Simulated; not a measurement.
Input (RI-MP2/def2-QZVPP):
A basis named .json is the Basis Set Exchange file of that set.

Input:
```yaml
crystal:
  periodic: [false, false, false]
  atoms:
    - {symbol: Sb, position_ang: [0.03761511, -0.02343339, 0.35166638]}
    - {symbol: F, position_ang: [0.65470262, 1.33207423, -0.99347740]}
    - {symbol: F, position_ang: [-0.86785490, -1.19928501, -0.99929873]}
basis:
  gaussian:
    orbitals: def2-QZVPP.json
    fitting: {mean_field: def2-universal-jkfit, correlation: def2-QZVPP-RIFIT.json}
total_charge: -1
magnetization: {spin_polarized: false}
correlation: {method: mp2, electrons: outside_noble_gas}
```

End of the output:

```
integrals: 0.15 GiB planned
372 factors; integrals over basis functions are off by at most 1.4e0 eV
558 factors; integrals over basis functions are off by at most 8.4e-1 eV
mean field: 0.48 GiB planned
mean field evaluation 1: about -11926.0421 eV, gradient 2.0e1 eV
mean field evaluation 2: about -11926.7783 eV, gradient 9.9e0 eV
mean field evaluation 4: about -11926.9150 eV, gradient 6.4e-1 eV
mean field evaluation 8: about -11926.9168 eV, gradient 2.3e-6 eV
mean field -11926.91682827 eV, -438.3061090842 hartree, gradient 2.3e-6 eV, S^2 0.000000; 0 other end points of the search recorded, 0 dependent functions left out
11 core orbitals not correlated
reference -11926.91682827 eV, -438.3061090842 hartree; 10, 10 occupied and 175, 175 virtual orbitals, 558 factors
second order -18.82115626 eV of doubles, -0.00000000 eV of singles
Total energy: -11945.73798453 eV, -438.9977738193 hartree
```
